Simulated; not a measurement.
The same ligand exchange along the group Al, Ga, In.

Gas-phase electronic energies from the program, PBE0-D4/def2-TZVP geometries. CCSD(T)/CBS is the MP2 limit (def2-TZVPP, def2-QZVPP) plus CCSD(T) − MP2 in def2-TZVPP, frozen cores. This one scheme is used for every species. Functionals use def2-TZVPP. def2 core potentials past Kr. For Ga, Ge, In outer-core shells are correlated without core-valence functions, which leaves a few kJ/mol of doubt a bond. Scalar relativity is left out up to krypton. Each species was taken in one conformer, which may not be the lowest.

```json
{"reaction": "`[Cl][AlH][GeH3]` + `NC1=C[SiH2]1` → `[GeH3][NH]C1=C[SiH2]1` + `[AlH2][Cl]`", "CCSD(T)/CBS(def2) (eV)": "?"}
{"reaction": "`[Cl][GaH][GeH3]` + `NC1=C[SiH2]1` → `[GeH3][NH]C1=C[SiH2]1` + `[Cl][GaH2]`", "CCSD(T)/CBS(def2) (eV)": "0.32"}
{"reaction": "`[Cl][InH][GeH3]` + `NC1=C[SiH2]1` → `[GeH3][NH]C1=C[SiH2]1` + `[Cl][InH2]`", "CCSD(T)/CBS(def2) (eV)": "0.50"}
```

Problem. Fill in the missing values. (Estimate.)

Solution. The program gave: `[Cl][AlH][GeH3]` + `NC1=C[SiH2]1` → `[GeH3][NH]C1=C[SiH2]1` + `[AlH2][Cl]`: +0.20 eV.

Largest T1 diagnostic: 0.014, for `[Cl][InH2]`.

Wall-clock times of runs on species here (4 to 12 atoms): PBE0-D4/def2-TZVPP single point (8 runs), 0.5 to 6 s each; PBE0-D4/def2-TZVP vibrational analysis (8 runs), 2.9 s to 4 min each. They ran on 2 to 4 threads of various AMD EPYC, Arm Neoverse and Intel Xeon processors (where recorded). Some hosts were shared with other jobs. The program was a development build.
